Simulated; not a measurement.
Values are calculated unless marked as measured or tabulated.
All-electron atom: Bk2+ in [Rn] 5f9.

Level of theory: Dirac Kohn-Sham, PBE, spin-unpolarised, spherical densities, point nucleus; open shells fill j = l - 1/2 first (a radial shooting solver on a logarithmic mesh with Libxc functionals).

Energy parts (eV):
| part | energy |
|---|---|
| total | -876983.44 |
| kinetic | 1112253.02 |
| electron-nucleus | -2298067.93 |
| Hartree | 323225.18 |
| exchange-correlation | -14393.71 |

Orbitals (lengths in bohr, moments of r in powers of bohr; r(90%) holds 90 % of the orbital's charge):
| orbital | occ. | eigenvalue (eV) | <r^2> | r(90%) | small-component weight |
|---|---|---|---|---|---|
| 1s1/2 | 2 | -132023.3 | 0.0002239 | 0.0234 | 1.45e-01 |
| 2s1/2 | 2 | -25172.95 | 0.003270 | 0.0826 | 3.45e-02 |
| 2p1/2 | 2 | -24302.41 | 0.002228 | 0.0712 | 3.46e-02 |
| 2p3/2 | 4 | -19299.82 | 0.003388 | 0.0857 | 2.86e-02 |
| 3s1/2 | 2 | -6469.313 | 0.02122 | 0.201 | 1.19e-02 |
| 3p1/2 | 2 | -6075.845 | 0.01897 | 0.193 | 1.19e-02 |
| 3p3/2 | 4 | -4906.971 | 0.02503 | 0.220 | 1.01e-02 |
| 3d3/2 | 4 | -4301.850 | 0.01865 | 0.196 | 9.99e-03 |
| 3d5/2 | 6 | -4072.539 | 0.02024 | 0.203 | 9.56e-03 |
| 4s1/2 | 2 | -1707.474 | 0.09730 | 0.420 | 4.42e-03 |
| 4p1/2 | 2 | -1527.874 | 0.09648 | 0.422 | 4.31e-03 |
| 4p3/2 | 4 | -1215.046 | 0.1228 | 0.474 | 3.62e-03 |
| 4d3/2 | 4 | -934.8029 | 0.1205 | 0.478 | 3.41e-03 |
| 4d5/2 | 6 | -878.4719 | 0.1286 | 0.494 | 3.25e-03 |
| 4f5/2 | 6 | -509.3649 | 0.1186 | 0.491 | 2.91e-03 |
| 4f7/2 | 8 | -494.0406 | 0.1224 | 0.499 | 2.84e-03 |
| 5s1/2 | 2 | -397.1383 | 0.4047 | 0.848 | 1.49e-03 |
| 5p1/2 | 2 | -324.8137 | 0.4347 | 0.884 | 1.39e-03 |
| 5p3/2 | 4 | -246.2271 | 0.5541 | 0.999 | 1.14e-03 |
| 5d3/2 | 4 | -141.3383 | 0.6820 | 1.13 | 9.30e-04 |
| 5d5/2 | 6 | -129.6730 | 0.7322 | 1.17 | 8.74e-04 |
| 6s1/2 | 2 | -68.0776 | 1.984 | 1.90 | 3.58e-04 |
| 6p1/2 | 2 | -47.0211 | 2.496 | 2.15 | 2.83e-04 |
| 6p3/2 | 4 | -34.8635 | 3.452 | 2.54 | 2.03e-04 |
| 5f5/2 | 6 | -18.0169 | 1.818 | 1.97 | 4.29e-04 |
| 5f7/2 | 3 | -16.5595 | 1.969 | 2.05 | 4.05e-04 |

The highest occupied level is 5f7/2 at -16.560 eV. Summed over all electrons, <r^2> = 54.82 bohr^2, which gives a Langevin (diamagnetic) susceptibility term of -43.4 x 10^-6 cm^3/mol. For comparison, the ionisation energy in NIST's Atomic Spectra Database is 21.6 eV (semi-empirical). In exact Kohn-Sham theory the highest level is minus the ionisation energy, but local and semilocal functionals leave it too shallow, through self-interaction and a potential that decays too fast; potentials with the right tail come closer.

Beside tabulated values, note that spin-unpolarised runs miss the spin-polarisation part of the exchange energy of open shells.

Timing: the calculation behind this took 0.33 s of wall time on one thread (processor not recorded).
